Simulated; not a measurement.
Input file:

```yaml
crystal:
  periodic: [false, false, false]
  atoms:
    - { symbol: F, position_ang: [1.77955, 0.54811, 0.35005] }
    - { symbol: C, position_ang: [0.64599, 0.61533, -0.24723] }
    - { symbol: Al, position_ang: [-1.03879, -0.27022, 0.52672] }
    - { symbol: Br, position_ang: [-0.94306, 1.84919, 1.38383] }
    - { symbol: H, position_ang: [0.80834, 0.93232, -1.29801] }
    - { symbol: H, position_ang: [-1.84553, -1.54001, 0.43519] }
total_charge: 1
basis:
  gaussian: { orbitals: def2-SVP }
hamiltonian:
  xc: b3lyp
relax:
  f_tol: 0.015
  max_steps: 40
```

Run as:

```bash
$ dft run input.yaml --threads 1 --pin off --max-ram 2048MiB --backend cpu --events-out ev --progress --plain --runs-dir out
```

Hardware: 1 thread of Arm Neoverse V1 (shared host).

**Question.** Roughly how long does this run take, and how much memory?

**Answer.** 60 s, with a peak of 0.18 GiB, for 15 ionic steps.
